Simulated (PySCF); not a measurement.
Method: TPSSh-D3(BJ)/def2-TZVP // r2SCAN-D4/def2-SVP (PySCF). Gas-phase values, no solvent. One relaxed conformer stands for a flexible species; it need not be the lowest. 

Reference species: [Ir(H2O)6]3+ (charge +3, multiplicity 1).

```
Property                               Result
-------------------------------------  ------
charge on the central atom (Mulliken)  1.04 e
coordination number                         6
```

Changed species: [Sc(H2O)6]3+ (M = Sc, multiplicity 1; the reference has M = Ir, multiplicity 1).

**Question.** What does the change do to the charge on the central atom (Mulliken) and coordination number?

**Answer.** the charge on the central atom (Mulliken) rises by 0.55 e, to 1.59 e; the coordination number hardly moves.
